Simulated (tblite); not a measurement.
Parent: `[CH3:1][C@@H:2]([F:3])[SiH2:4][CH:5]=[O:6]` with C1–C2–Si4–C5 63°, C2–Si4–C5–O6 -6°, C3H7FOSi.

Computed geometry: GFN2-xTB, gas phase. One conformer each, not checked by frequencies here.

```
coordinate of the parent    value
                   C1–C2  1.521 Å
                   C2–F3  1.397 Å
                  C2–Si4  1.921 Å
                  Si4–C5  1.925 Å
                   C5=O6  1.204 Å
                C1–C2–F3   108.9°
               C1–C2–Si4   114.2°
               F3–C2–Si4   107.9°
               C2–Si4–C5   106.9°
               Si4–C5–O6   124.2°
```

Task: How does the shared frame change in `[CH2:1]=[C:2]([CH3:3])[Si@@H:4]([CH:5]=[O:6])[C@@H:7]([CH3:8])[F:9]` with C1–C2–Si4–C5 -116°, C2–Si4–C5–O6 -38°, C2–Si4–C7–C8 79°, C6H11FOSi? Atoms pair as C1 = C8, C2 = C7, F3 = F9, Si4 = Si4, C5 = C5, O6 = O6 (parent first).

Result: 
```
   parent   relative  value in the relative  change
    C1–C2      C8–C7                1.518 Å  -0.003
    C2–F3      C7–F9                1.397 Å   0.000
   C2–Si4     C7–Si4                1.925 Å  +0.004
   Si4–C5     Si4–C5                1.931 Å  +0.006
    C5=O6      C5=O6                1.205 Å  +0.001
 C1–C2–F3   C8–C7–F9                 108.5°    -0.4
C1–C2–Si4  C8–C7–Si4                 114.0°    -0.2
F3–C2–Si4  F9–C7–Si4                 107.0°    -0.9
C2–Si4–C5  C7–Si4–C5                 106.7°    -0.2
Si4–C5–O6  Si4–C5–O6                 123.0°    -1.2
```

Of the parent's bonds, Si4–C5 changes most (+0.006 Å). Bonds of the relative outside the shared frame: C1=C2 1.329, C2–C3 1.498, C2–Si4 1.888 Å. Point group C1 → C1.

Task: How does the shared frame change in `[CH3:1][C@@H:2]([F:3])[Si@H:4]([CH:5]=[O:6])[O:7][CH:8]=[O:9]` with C1–C2–Si4–C5 -66°, C2–Si4–C5–O6 67°, C2–Si4–O7–C8 176°, Si4–O7–C8–O9 3°, C4H7FO3Si? Atoms pair as C1 = C1, C2 = C2, F3 = F3, Si4 = Si4, C5 = C5, O6 = O6 (parent first).

Result: 
```json
{"parent": "C1–C2", "relative": "C1–C2", "value in the relative": "1.518 Å", "change": "-0.003"}
{"parent": "C2–F3", "relative": "C2–F3", "value in the relative": "1.394 Å", "change": "-0.003"}
{"parent": "C2–Si4", "relative": "C2–Si4", "value in the relative": "1.920 Å", "change": "-0.001"}
{"parent": "Si4–C5", "relative": "Si4–C5", "value in the relative": "1.926 Å", "change": "+0.001"}
{"parent": "C5=O6", "relative": "C5=O6", "value in the relative": "1.203 Å", "change": "-0.001"}
{"parent": "C1–C2–F3", "relative": "C1–C2–F3", "value in the relative": "108.8°", "change": "-0.1"}
{"parent": "C1–C2–Si4", "relative": "C1–C2–Si4", "value in the relative": "113.1°", "change": "-1.1"}
{"parent": "F3–C2–Si4", "relative": "F3–C2–Si4", "value in the relative": "107.0°", "change": "-0.9"}
{"parent": "C2–Si4–C5", "relative": "C2–Si4–C5", "value in the relative": "107.2°", "change": "+0.3"}
{"parent": "Si4–C5–O6", "relative": "Si4–C5–O6", "value in the relative": "123.9°", "change": "-0.3"}
```

No shared bond changes by more than 0.004 Å. Bonds of the relative outside the shared frame: Si4–O7 1.666, O7–C8 1.317, C8=O9 1.192 Å. Point group C1 → C1.

Timing: 3 timed runs behind this (GFN2-xTB geometry optimisation; inputs of 13 to 20 atoms) took 0.35 to 4.2 s of wall time each, on one thread of Arm Neoverse N1 or Arm Neoverse V1. The hosts were shared with other jobs.
